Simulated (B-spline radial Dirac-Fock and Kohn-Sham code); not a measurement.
X-ray scattering factor of Hs³⁶⁺

System: the Hs³⁶⁺ ion, configuration [Xe] 4f14 5d4 (predicted ground configuration).

Model: configuration-average Dirac-Fock orbitals. Program: a B-spline atomic structure program. f₀ is the Fourier transform of the spherical electron density, S the Waller-Hartree incoherent function, and s = sin θ/λ. The electron scattering factor follows from the Mott-Bethe formula f_e = 0.023934 Å⁻¹·(Z − f₀)/s².

| s (Å⁻¹) | f₀ | S | f_e (Å) |
| --- | --- | --- | --- |
| 0 | 72.000 | 0.000 | – |
| 0.04 | 71.923 | 0.064 | 539.672 |
| 0.05 | 71.879 | 0.100 | 345.806 |
| 0.06 | 71.826 | 0.144 | 240.496 |
| 0.08 | 71.691 | 0.254 | 135.782 |
| 0.09 | 71.610 | 0.321 | 107.526 |
| 0.11 | 71.419 | 0.478 | 72.358 |
| 0.14 | 71.063 | 0.767 | 45.104 |
| 0.17 | 70.627 | 1.118 | 30.951 |
| 0.2 | 70.113 | 1.527 | 22.670 |
| 0.25 | 69.092 | 2.324 | 14.899 |
| 0.3 | 67.884 | 3.243 | 10.668 |
| 0.37 | 65.917 | 4.687 | 7.357 |
| 0.45 | 63.349 | 6.485 | 5.277 |
| 0.55 | 59.809 | 8.833 | 3.813 |
| 0.67 | 55.324 | 11.659 | 2.809 |
| 0.81 | 50.119 | 14.860 | 2.111 |
| 0.99 | 43.938 | 18.768 | 1.564 |
| 1.21 | 37.549 | 23.158 | 1.152 |
| 1.47 | 31.592 | 27.639 | 0.846 |
| 1.79 | 25.987 | 32.160 | 0.613 |
| 2.19 | 20.796 | 36.904 | 0.435 |
| 2.67 | 16.650 | 41.908 | 0.307 |

f₀ starts at the number of electrons, 72, and has fallen to half at s ≈ 1.28 Å⁻¹. The sum of ⟨r²⟩ over the electrons is 6.567 bohr². For an ion f_e diverges as s goes to zero, because of the net charge.

Values without a named source are computed, but for edge energies of neutral atoms, which are taken from tables.
